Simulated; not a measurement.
Am V, configuration [Xe] 4f14 5d10 5f5.25 6s1.75 6p6 (fractional occupations, a model configuration). All-electron calculation, scalar-relativistic Kohn-Sham, PBE, spin-polarised, spherical densities, finite nucleus; open shells are filled with parallel spins first (spin-orbit coupling, left out, can overturn this in heavy ions); Fermi nuclear charge, rms radius 5.9048 fm. Program: a radial shooting solver on a logarithmic mesh with Libxc functionals.

Local quantities along the radius. ELF = 1/(1 + alpha^2) is the electron localisation function; alpha = (tau - tau_W)/tau_unif compares the Pauli kinetic energy density with that of the uniform gas (summed over spins); s = |grad rho|/(2 (3 pi^2)^(1/3) rho^(4/3)) is the reduced gradient; r v_xc is r times the local exchange-correlation potential of spin up (hartree bohr). tau is taken from the large components.

r (bohr)	ELF	alpha	s	r v_xc
0.001122	1.000	0.02183	0.8915	-0.1834
0.001521	0.999	0.02625	0.7893	-0.2127
0.002061	0.999	0.03318	0.7189	-0.2499
0.002772	0.998	0.04435	0.6776	-0.2932
0.003756	0.996	0.06478	0.6611	-0.3435
0.005091	0.989	0.1050	0.6703	-0.3962
0.006899	0.964	0.1925	0.7028	-0.4458
0.009276	0.867	0.3909	0.7431	-0.4846
0.01257	0.588	0.8371	0.7353	-0.5119
0.01704	0.348	1.369	0.5668	-0.5353
0.02291	0.415	1.188	0.3342	-0.6156
0.03104	0.668	0.7048	0.2917	-0.7682
0.04207	0.736	0.5985	0.3994	-0.8779
0.05702	0.500	1.000	0.4723	-0.8969
0.07666	0.364	1.322	0.2797	-0.9355
0.1039	0.642	0.7470	0.2276	-1.167
0.1408	0.633	0.7612	0.4164	-1.237
0.1893	0.311	1.490	0.3281	-1.147
0.2566	0.616	0.7899	0.1754	-1.428
0.3477	0.669	0.7032	0.4300	-1.486
0.4713	0.312	1.486	0.4925	-1.227
0.6336	0.574	0.8619	0.2958	-1.375
0.8587	0.563	0.8815	0.4968	-1.399
1.164	0.414	1.190	0.5243	-1.301
1.565	0.586	0.8404	0.6497	-1.236
2.121	0.498	1.004	1.307	-0.9337
2.874	0.106	2.899	3.309	-0.6022
3.895	0.002	20.78	11.79	-0.3458
5.237	0.000	409.8	62.93	-0.09609

On this mesh the ELF has minima near r = 0.020, 0.077, 0.19, 0.47, 1.2 bohr, which separate the shells, and maxima near 0.036 (0.74), 0.12 (0.70), 0.30 (0.71), 0.74 (0.65), 1.8 (0.60).

Self-consistent cycle (total energy in hartree, residual of the potential): 1: -30327.65555, 3e+01; 2: -30357.01865, 1e+01; 3: -30363.34894, 1e+00; 4: -30362.82288, 1e+00; 5: -30362.94361, 2e-01; 6: -30362.96176, 6e-02; 7: -30362.96292, 3e-03; 8: -30362.96292, 3e-03; 9: -30362.96293, 8e-05; 10: -30362.96293, 4e-05; 11: -30362.96293, 3e-06; 12: -30362.96293, 3e-06; 13: -30362.96293, 6e-08; 14: -30362.96293, 1e-08.

The calculation behind this took 0.45 s of wall time on one thread (processor not recorded).
